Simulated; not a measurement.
Values are calculated unless marked as measured or tabulated.
U XLVI, configuration [Kr] 4d10 5s1 (not the ground configuration). Level of theory: Dirac Kohn-Sham, PBE, spin-unpolarised, spherical densities, finite nucleus; Fermi nuclear charge, rms radius 5.8571 fm (a radial shooting solver on a logarithmic mesh with Libxc functionals).

Normalised radial functions P(r) = r R(r) (large component), r in bohr:

```
   r/bohr * 4p1/2 (the largest magnitude, 2.16, reaches the edge; | marks zero)
 0.001037                             |*
  0.00134                             |*
 0.001731                             |*
 0.002236                             | *
 0.002888                             | *
 0.003731                             |  *
 0.004858                             |  *
 0.006275                             |   *
 0.008106                             |     *
  0.01047                             |      *
  0.01353                             |        *
  0.01747                             |          *
  0.02257                             |           *
  0.02916                             |          *
  0.03766                             |       *
  0.04865                             |  *
  0.06284                       *     |
  0.08118               *             |
   0.1049            *                |
   0.1355                   *         |
    0.175                             |    *
    0.226                             |                    *
   0.2943                             |                          *
   0.3802                             |                    *
   0.4911                             |         *
   0.6344                             |  *
   0.8195                             *
    1.059                             *
    1.367                             *
    1.766                             *
```

4p1/2: eigenvalue -3064.9 eV, 2 radial nodes at r = 0.0532, 0.163 bohr, <r> = 0.297 bohr, 90 % of the charge inside 0.428 bohr.

Run time: the run behind this took 0.13 s of wall time on one thread (processor not recorded).
